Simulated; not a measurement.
Compare A (`C=C(C)C(C)(C)C`) with its isomer B (`C[C@@H]1CCC[C@H]1C`).

Program: an electronic-structure code. Geometries: PBE0-D4/def2-TZVP. ΔE: electronic, gas phase. CCSD(T)/CBS is the MP2 limit (def2-TZVPP, def2-QZVPP) plus CCSD(T) − MP2 in def2-TZVPP, frozen cores. Functionals use def2-TZVPP. B3LYP here is the variant with VWN-RPA as its local correlation; programs differ in this.

A:

```xyz
21

C     1.933   -0.869   -0.223
C     0.907   -0.060   -0.473
C     1.004    0.940   -1.587
C    -0.388   -0.091    0.326
C    -1.558   -0.428   -0.605
C    -0.351   -1.130    1.441
C    -0.636    1.283    0.960
H     2.838   -0.814   -0.819
H     1.921   -1.606    0.568
H     0.216    0.796   -2.332
H     0.908    1.966   -1.220
H     1.965    0.856   -2.097
H    -1.695    0.328   -1.380
H    -1.402   -1.394   -1.094
H    -2.488   -0.484   -0.032
H    -1.297   -1.116    1.988
H     0.450   -0.927    2.154
H    -0.210   -2.139    1.045
H     0.195    1.569    1.610
H    -0.764    2.063    0.207
H    -1.547    1.257    1.564
```

B:

Z-matrix (Å, degrees):
```
C
C 1 1.515
H 1 1.093 2 111.8
H 1 1.093 2 111.3 3 120.3
H 1 1.095 2 110.5 3 -120.2
C 2 1.530 1 115.1 3 62.0
C 2 1.528 1 114.1 3 -179.7
H 2 1.100 1 108.9 3 -58.3
C 6 1.528 2 102.8 1 166.8
C 6 1.515 2 115.1 1 -68.6
H 6 1.100 2 107.1 1 52.5
C 7 1.539 2 105.6 1 -160.2
H 7 1.092 2 112.6 1 76.1
H 7 1.096 2 108.7 1 -41.9
H 9 1.095 6 108.7 2 84.6
H 9 1.093 6 112.5 2 -157.5
H 10 1.093 6 111.3 2 -177.8
H 10 1.093 6 111.8 2 61.9
H 10 1.095 6 110.5 2 -58.2
H 12 1.092 7 111.4 2 -106.4
H 12 1.092 7 111.0 2 135.2
```

Task: Which is lower in electronic energy at CCSD(T)/CBS, and by how much? (Estimate.)

Result: Computed: B, by 13.8 kcal/mol.

Task: Give E(B) − E(A) in kcal/mol with LDA (SPW92), HF/def2-TZVPP, MP2/def2-TZVPP, r2SCAN-D4, CCSD(T)/def2-SVP, ωB97M-V, B3LYP. (An estimate is asked.)

Result: Computed: LDA (SPW92) -18.7, HF/def2-TZVPP -14.7, MP2/def2-TZVPP -14.9, r2SCAN-D4 -14.5, CCSD(T)/def2-SVP -15.4, ωB97M-V -15.1, B3LYP -12.9. None reverses the order clearly.

Largest T1 diagnostic: 0.009.

Leaving LDA and LC-ωPBE aside and taking each functional with its dispersion term where it has one, the values, not all of them listed here, spread over 9.4 kcal/mol, from PBE-QIDH to BLYP-D4. LDA lies −3.1 kcal/mol from PBE without D4. From PBE to PBE0 (25 % exact exchange), in def2-TZVPP and without D4, E(B) − E(A) moves by −2.7 kcal/mol.

Wall times of runs on species here (21 atoms): LC-wPBE/def2-TZVPP single point (2 runs), 3.4 to 4.5 s each; CCSD(T)/def2-SVP single point (2 runs), 3.7 to 5.5 s each; PBE0-D4/def2-TZVPP single point (2 runs), 4.5 to 6.5 s each; B97M-V/def2-TZVPP single point (2 runs), 4.4 to 7 s each; MP2/def2-QZVPP single point (2 runs), 14 to 15 s each; CCSD(T)/def2-TZVPP single point (2 runs), 24 to 35 s each. They ran on one NVIDIA H100 GPU, with 2 threads of AMD EPYC 7R13. The hosts and some GPUs were shared with other jobs. The program was a development build.
